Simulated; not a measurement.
Cf11+, configuration [Hg] 5f5 6p2 (the NIST ground configuration). Method: Dirac Kohn-Sham, BLYP, spin-unpolarised, spherical densities, finite nucleus; open shells fill j = l - 1/2 first; Fermi nuclear charge, rms radius 5.84 fm (estimated from 0.836 A^(1/3) + 0.57 fm); computed with a radial shooting solver on a logarithmic mesh with Libxc functionals. Some entries of the table are withheld. Estimate them.

orbital  occ.  eigenvalue (eV)  <r^2> (bohr^2)  <1/r> (bohr^-1)
1s1/2       2        -135301.3       0.0002182            137.8
2s1/2       2        -26045.32        0.003177            35.37
2p1/2       2        -25213.11        0.002152            35.41
2p3/2       4        -19946.22        0.003309            24.53
3s1/2       2        -6842.146         0.02061            12.77
3p1/2       2        -6453.833         0.01836            12.70
3p3/2       4        -5220.254         0.02440            9.809
3d3/2       4              (1)             (2)            9.713
3d5/2       6              (3)             (4)            9.172
4s1/2       2        -1939.662         0.09423            5.484
4p1/2       2        -1759.578         0.09310            5.379
4p3/2       4        -1427.476          0.1191            4.389
4d3/2       4        -1141.563          0.1165            4.216
4d5/2       6        -1081.923          0.1245            4.025
4f5/2       6        -705.4031             (5)            3.782
4f7/2       8        -689.0347             (6)            3.711
5s1/2       2        -580.1570          0.3860            2.491
5p1/2       2        -506.2556          0.4113            2.383
5p3/2       4        -420.4093          0.5221            2.012
5d3/2       4        -310.8113          0.6210            1.810
5d5/2       6        -297.6145          0.6621            1.738
6s1/2       2        -216.3797           1.542            1.159
6p1/2       2        -190.2833           1.749            1.080
5f5/2       5        -173.5909           1.015            1.371
5f7/2       0        -171.2090           1.045            1.348
6p3/2       0        -169.2591           2.161           0.9457
6d3/2       0        -132.7654           2.863           0.8159
6d5/2       0        -129.7045           3.007           0.7938
7s1/2       0        -113.9999           4.898           0.6380

Answer. 
(1) 3d3/2 eigenvalue (eV): -4605.068
(2) 3d3/2 <r^2> (bohr^2): 0.01815
(3) 3d5/2 eigenvalue (eV): -4364.398
(4) 3d5/2 <r^2> (bohr^2): 0.01974
(5) 4f5/2 <r^2> (bohr^2): 0.1138
(6) 4f7/2 <r^2> (bohr^2): 0.1175

Timing: the run behind this took 0.18 s (wall time) on one thread (processor not recorded).
